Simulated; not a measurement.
Problem. Coulomb parameter of the 4f shell of neutral europium in the model configuration [Xe] 4f6 6s2 6p1, as a second difference U = [E(n + 0.5) + E(n - 0.5) - 2 E(n)] / (0.5)^2 with all orbitals relaxed. "Bare": the charge of the atom changes with n. "Screened": the 6p shell takes up the change at fixed total charge, which measures U(4f,4f) + U(6p,6p) - 2 U(4f,6p). Calculated with a radial shooting solver on a logarithmic mesh with Libxc functionals: scalar-relativistic Kohn-Sham, PBEsol, spin-unpolarised, spherical densities, finite nucleus; Fermi nuclear charge, rms radius 5.1115 fm. Estimate both.

Solution. U(bare) = 14.406 eV, U(screened by 6p) = 8.777 eV, against the Slater integral F0(4f,4f) = 28.663 eV with frozen orbitals. The step up makes a negative ion, whose loosely bound charge lowers the bare value.

Cost: 5 timed runs behind this needed 0.12 to 0.14 s of wall time each (median 0.14 s), on one thread (processor not recorded).
